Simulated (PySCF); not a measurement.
Spectrum to structure. The calculation used PySCF, TDDFT CAM-B3LYP/def2-SVPD, vertical, gas phase, core orbitals frozen in the response. Geometries: GFN2-xTB, one conformer each.

```tsv
state	E (eV)	f	main configurations (H = HOMO, L = LUMO)
S1	4.88	0.367	H→L (93%)
S2	5.33	0.0001	H-1→L (89%)
S3	5.58	0.0002	H→L+1 (44%), H→L+2 (30%), H→L+4 (9%)
S4	6.55	0.0007	H→L+4 (31%), H→L+5 (20%), H→L+2 (15%)
S5	6.68	0.0003	H-4→L (67%)
S6	6.86	0.084	H-3→L (43%), H-1→L+1 (11%), H→L+3 (11%)
S7	6.86	0.018	H→L+3 (52%), H→L+5 (11%), H-3→L (9%)
S8	6.91	0.0023	H→L+1 (39%), H→L+2 (32%), H→L+4 (9%)
```

Triplets computed (Tamm–Dancoff): 2.84, 4.99, 5.38 eV.

Question: Which structure fits? All have the formula C5H5NO2Si.
A. `N#C[SiH2]C1=CCOC1=O`
B. `C1C([SiH2]C([C@H]1C#N)=O)=O`
C. `C#C[Si@H](O)c1ccno1`
D. `C(#C)/C=C(/C#N)O[SiH2]O`
E. `N#C/C=C\C(=O)[SiH2]C=O`

Answer: D. Its S1 lies at 4.88 eV; the nearest of the others has S1 at 5.14 eV. S1 is HOMO→LUMO (93%). Löwdin shares by element: HOMO carbon 70% or more (atoms not listed hold the other 30%); LUMO carbon 52% or more, nitrogen 13% (atoms not listed hold the other 35%). At the same level the other candidates give, for their lowest levels:
- `C#C[Si@H](O)c1ccno1`: 5.91 eV (f 0.000); 6.17 eV (f 0.130); 6.29 eV (f 0.052); 6.32 eV (f 0.055); 6.39 eV (f 0.035); T1 4.10 eV; HOMO -9.13, LUMO 0.10 eV
- `N#C/C=C\C(=O)[SiH2]C=O`: 2.85 eV (f 0.008); 3.19 eV (f 0.002); 4.81 eV (f 0.014); 5.14 eV (f 0.312); 5.26 eV (f 0.010); T1 2.29 eV; HOMO -8.82, LUMO -1.98 eV
- `N#C[C@H]1CC(=O)[SiH2]C1=O`: 2.94 eV (f 0.001); 3.43 eV (f 0.000); 5.15 eV (f 0.001); 5.64 eV (f 0.001); 6.13 eV (f 0.047); T1 2.41 eV; HOMO -8.67, LUMO -1.63 eV
- `N#C[SiH2]C1=CCOC1=O`: 5.14 eV (f 0.000); 6.38 eV (f 0.288); 6.90 eV (f 0.030); 7.07 eV (f 0.002); 7.27 eV (f 0.001); T1 4.05 eV; HOMO -10.02, LUMO -0.89 eV

The values belong to the conformer `[CH:1]#[C:2]/[CH:3]=[C:4](/[C:5]#[N:6])[O:7][SiH2:8][OH:9]`: C3–C4–O7–Si8 0°, C4–O7–Si8–O9 179°, H–O9–Si8–O7 180°.

Run times: 5 timed runs behind this (TDDFT CAM-B3LYP/def2-SVPD; inputs of 14 atoms) took 38 s to 3.6 min of wall time each (median 61 s), on one thread of various Arm Neoverse and Intel Xeon processors. The hosts were shared with other jobs, which can slow a run.
